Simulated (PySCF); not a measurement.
## The 22-electron isoelectronic series, non-relativistic

Calculated with PySCF 2.14 from differences of total energies of unrestricted determinants, without spin-orbit coupling. Each ion has its own even-tempered basis scaled to its charge (16s10p7d4f3g for the first); frozen: [Ne]. Ionisation energies in eV.

```tsv
ion	configuration	UHF	LDA	PBE	PBE0	r2SCAN	MP2 (outer shells)	NIST (with spin-orbit, Breit and QED)
Pu⁷²⁺	[Ar] 3d4 (5D)	8933.9	8931.2	8930.1	8931.5	8930.2	8933.4	9130 ± 70 (t)
Cm⁷⁴⁺	[Ar] 3d4 (5D)	9406.7	9403.8	9402.7	9404.2	9402.8	9406.2	9630 ± 90 (t)
Cf⁷⁶⁺	[Ar] 3d4 (5D)	9891.7	9888.6	9887.5	9889.1	9887.7	9891.1	10140 ± 110 (t)
Fm⁷⁸⁺	[Ar] 3d4 (5D)	10388.6	10385.4	10384.3	10385.9	10384.5	10388.0	10660 ± 120 (t)
Rf⁸²⁺	[Ar] 3d4 (5D)	11418.8	11415.3	11414.2	11415.8	11414.3	11418.1	11750 ± 170 (t)
Sg⁸⁴⁺	[Ar] 3d4 (5D)	11952.0	11948.3	11947.2	11948.9	11947.4	11951.2	12320 ± 200 (t)
Hs⁸⁶⁺	[Ar] 3d4 (5D)	12497.4	12493.6	12492.5	12494.2	12492.7	12496.6	12910 ± 240 (t)
Ds⁸⁸⁺	[Ar] 3d4 (5D)	13054.9	13050.9	13049.8	13051.6	13050.1	13054.0	13500 ± 300 (t)
```

**Question.** Interpolate the row of No⁸⁰⁺.

**Answer.** configuration [Ar] 3d4 (5D); UHF 10897.7; LDA 10894.3; PBE 10893.2; PBE0 10894.8; r2SCAN 10893.4; MP2 (outer shells) 10897.0; NIST (with spin-orbit, Breit and QED) 11200 ± 150 (t).

Each ion has its own basis, so a series isn't perfectly smooth.

NIST values marked (s) are semi-empirical, (t) theoretical. Open shells are high-spin determinants of the terms that Hund's rules give; for the heavier ions, far from LS coupling, these are not the ground levels.

All relativistic terms are absent from the calculated values; where these lie close to NIST, scalar and spin-orbit shifts of opposite sign can cancel.
